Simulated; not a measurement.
Species: Md III. Configuration: [Rn] 5f13.

Method: scalar-relativistic Kohn-Sham, PBE, spin-polarised, spherical densities, finite nucleus; open shells are filled with parallel spins first (spin-orbit coupling, left out, can overturn this in heavy ions); Fermi nuclear charge, rms radius 5.89 fm (estimated from 0.836 A^(1/3) + 0.57 fm); hard spherical wall at 3 bohr; computed with a radial shooting solver on a logarithmic mesh with Libxc functionals.

Energy parts (hartree):
part                       energy
total                 -35607.0458
kinetic                43753.4921
electron-nucleus      -91856.6818
Hartree                13057.2651
exchange-correlation    -561.1213

Orbitals (lengths in bohr, moments of r in powers of bohr; <r^-3> diverges for s and p1/2; r(90%) holds 90 % of the orbital's charge):
orbital  occ.  eigenvalue (hartree)  <r^-3>  r(90%)
1s up       1             -5373.352       -  0.0221
1s down     1             -5373.352       -  0.0221
2s up       1             -1042.805       -  0.0777
2s down     1             -1042.805       -  0.0777
2p up       3             -834.3478   71460  0.0779
2p down     3             -834.3476   71460  0.0779
3s up       1             -271.0216       -   0.189
3s down     1             -271.0163       -   0.189
3p up       3             -214.3546   17990   0.202
3p down     3             -214.3488   17990   0.202
3d up       5             -172.0963    1817   0.190
3d down     5             -172.0917    1817   0.190
4s up       1             -72.75745       -   0.393
4s down     1             -72.75406       -   0.393
4p up       3             -54.32058    4967   0.433
4p down     3             -54.31782    4967   0.433
4d up       5             -38.21630   465.5   0.457
4d down     5             -38.21318   465.5   0.457
4f up       7             -22.03449   107.6   0.459
4f down     7             -22.02942   107.6   0.459
5s up       1             -16.94111       -   0.783
5s down     1             -16.92549       -   0.783
5p up       3             -11.01848    1290   0.898
5p down     3             -10.99866    1291   0.898
5d up       5              -5.49063   101.4    1.06
5d down     5              -5.46801   101.5    1.06
5f up       7              -0.50761   12.38    1.65
5f down     6              -0.48607   12.34    1.66
6s up       1              -2.61292       -    1.75
6s down     1              -2.59411       -    1.75
6p up       3              -1.25473   201.7    2.09
6p down     3              -1.24103   200.4    2.09
6d up       0               0.03363   14.49    2.35
6d down     0               0.04288   14.41    2.35
7s up       0               0.48163       -    2.51
7s down     0               0.49034       -    2.51
7p up       0               1.43551   211.0    2.57
7p down     0               1.44511   211.1    2.57

The highest occupied level is 5f down at -13.227 eV. Spin moment in Bohr magnetons: 1.

Time and hardware: the calculation behind this took 0.42 s of wall time on one thread of Arm Neoverse N1. The host was shared with other jobs, which can slow a run.
